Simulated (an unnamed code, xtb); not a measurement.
One start relaxed at several levels (xtb for GFN2-xTB, else the unnamed code in def2-TZVP with def2 ECPs; the unnamed code runs unrestricted): Mo(O)2(OH), start shape: pyramidal, angles summing to 284°.

```xyz
5

Mo     0.2739     0.1848     0.8799
O      1.1840    -1.1011     0.4356
O     -1.0993    -0.6871     1.0654
O     -0.0857     0.6621    -0.7380
H     -0.2728     0.9412    -1.6430
```
Charge 0, spin multiplicity 2.

Bonds are judged by distance (1.2 times the sum of covalent radii, 1.32 for bridging hydrogen, 1.5 where pieces are held stiffly; atoms across a flat four-ring of two O, N, S or halogen bridges, and doubly bridged s-block atoms, are not joined).

The multiplicity alone is fixed; the levels may sit in different spatial states.

```tsv
level	first stationary point	lowering from it (kcal/mol)	final structure	point group	Mo–O bonds (Å)	O–H bonds (Å)	lowest mode (cm⁻¹)	rough cost (core-s, shared machine)
GFN2-xTB	minimum	0.0	same bonds, trigonal planar	C2v	1.637 to 1.725	0.964	176	-
PBE	minimum	0.0	same bonds, pyramidal, angles summing to 346°	C1	1.702 to 1.889	0.972	148	200
PBE0	minimum	0.0	same bonds, pyramidal, angles summing to 348°	C1	1.680 to 1.870	0.959	139	400
```

Spin–orbit coupling is left out, which matters for heavy atoms. The multiplicity was held at 2; other spin states were not compared, and one may lie lower.
GFN2-xTB: This xTB method has no spin polarisation; the multiplicity only sets the occupations.
PBE: At the end point <S²> = 0.75.
PBE0: At the end point <S²> = 0.76.
